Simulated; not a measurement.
Reactions of C₃H₆F₂O, SMILES `CCOC(F)F`.

Calculated with an electronic-structure code (gas phase, PBE0-D4/def2-TZVP geometries, no zero-point term in ΔE). CCSD(T)/CBS is the MP2 limit (def2-TZVPP, def2-QZVPP) plus CCSD(T) − MP2 in def2-TZVPP, frozen cores. For Ge, Se outer-core shells are correlated without core-valence functions, which leaves a few kJ/mol of doubt a bond. Scalar relativity is left out up to krypton. One conformer a species, not always the lowest.

Question: Order these by ΔE at CCSD(T)/CBS, lowest first. (Estimate.)
A. `CCOC(F)F` + `NC(O)(F)F` → `COC(N)(F)F` + `COC(F)F`
B. `CCOC(F)F` + `C=C([SiH3])S` → `C=C([SiH3])SC` + `COC(F)F`
C. `CCOC(F)F` + H₂Se → `CC[SeH]` + `OC(F)F`
D. `CCOC(F)F` + `[OH][GeH3]` → `CC[O][GeH3]` + `OC(F)F`

Answer: C (-8.8 kcal/mol), D (+0.3 kcal/mol), B (+3.9 kcal/mol), A (+13.9 kcal/mol).

Largest T1 diagnostic: 0.012, for `C=C([SiH3])S`.

Wall-clock times of runs on species here: CCSD(T)/def2-TZVPP single point (11 runs), 1.4 s to 6.8 min each. They ran on 2 to 4 threads of various AMD EPYC, Arm Neoverse and Intel Xeon processors (where recorded), plus one NVIDIA H100 GPU for one of the runs. Some shared hosts and GPUs; development build.
